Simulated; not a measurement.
C₇H₇NO₂, SMILES `Cc1cccc([N+](=O)[O-])c1`, charge 0, multiplicity 1.

Q: Give a relaxed structure at PBE0-D4/def2-TZVP. (Estimate.)

A: The calculation gave: 
```xyz
17

C    -0.301   -2.359    0.877
C    -0.313   -0.924    0.450
C    -1.418   -0.111    0.693
C    -1.448    1.211    0.276
C    -0.368    1.758   -0.395
C     0.726    0.945   -0.629
N     1.885    1.506   -1.333
O     1.819    2.663   -1.687
O     2.835    0.777   -1.519
C     0.773   -0.375   -0.220
H    -0.892   -2.509    1.782
H     0.715   -2.708    1.069
H    -0.726   -2.999    0.098
H    -2.271   -0.523    1.222
H    -2.319    1.822    0.479
H    -0.357    2.785   -0.732
H     1.660   -0.959   -0.430
```
This is one stationary point; other conformers may exist.

Wall time of a run on this molecule (17 atoms): PBE0-D4/def2-TZVP relaxation, 35 s. It ran on one NVIDIA H100 GPU, with 2 threads of AMD EPYC 7R13. The host and GPU were shared, and the program was a development build.
